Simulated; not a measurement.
Relaxation path of MoF5 (intended: SMILES [F][Mo]([F])([F])([F])[F]) (bond Mo1-F6 stretched by 0.5 A). Level of theory: PBE0/def2-TZVP with def2 ECPs, unrestricted.

```xyz
6

Mo     0.0834     0.0365     0.1431
F      0.5484    -0.3594     1.7662
F     -1.3510     0.6681    -0.8418
F      1.0568     1.4500     0.3462
F      0.7253     0.0804    -1.5907
F     -1.0627    -1.8754     0.1769
```
Charge 0, spin multiplicity 2.

Energy above the end point at the optimiser's evaluations (trial steps that it rejected included):

```
evaluation | kcal/mol
        1 | ############################## 52.33
        2 | ######## 14.55
        3 | ### 5.95
        4 | # 0.93
        5 | # 1.84
        6 |  0.11
        7 |  0.04
        8 |  0.11
        9 |  0.05
       10 |  0.02
       11 |  0.00
       12 |  0.00
       13 |  0.13
       14 |  0.00
       15 |  0.00
       16 |  0.00
```

Distances along the way (Å):

```csv
evaluation,Mo1–F6,Mo1–F4,Mo1–F2
1,2.23,1.73,1.73
4,1.85,1.87,1.80
7,1.87,1.87,1.79
10,1.86,1.86,1.79
13,1.87,1.87,1.79
16,1.86,1.86,1.79
```

Outcome: the intended bonds are there; minimum (C2v). Spin–orbit coupling is left out, which matters for heavy atoms. The multiplicity was held at 2; other spin states were not compared, a doublet being the expected ground state of d¹ Mo(V). <S²> = 0.75.
